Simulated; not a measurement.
A nucleus of charge 68.5 with 68 electrons, configuration [Xe] 4f12 6s2. Calculated with a radial shooting solver on a logarithmic mesh with Libxc functionals: scalar-relativistic Kohn-Sham, LDA (Slater exchange, Perdew-Wang correlation), spin-polarised, spherical densities, finite nucleus; open shells are filled with parallel spins first (spin-orbit coupling, left out, can overturn this in heavy ions); Fermi nuclear charge, rms radius 5.2516 fm.

Unscreened Slater integrals over Kohn-Sham orbitals (hartree). They are taken over the spin-up orbitals.

\begin{tabular}{lr}
integral & value \\ \hline
F0(6s,6s) & 0.25193 \\
F0(6s,4f) & 0.32932 \\
G3(6s,4f) & 0.011150 \\
F0(6s,5p) & 0.31466 \\
G1(6s,5p) & 0.024057 \\
F0(4f,4f) & 1.2055 \\
F2(4f,4f) & 0.56078 \\
F4(4f,4f) & 0.34958 \\
F6(4f,4f) & 0.25087 \\
F0(4f,5p) & 0.74450 \\
F2(4f,5p) & 0.25003 \\
G2(4f,5p) & 0.13205 \\
G4(4f,5p) & 0.10076 \\
F0(5p,5p) & 0.61802 \\
F2(5p,5p) & 0.33079 \\
\end{tabular}

Derived for the open shells (J is the average intra-shell exchange parameter used in DFT+U). 4f: F4/F2 = 0.623, F6/F2 = 0.447, J = (286 F2 + 195 F4 + 250 F6)/6435 = 0.04526 hartree.

The run behind this needed 0.27 s of wall time on one thread (processor not recorded).
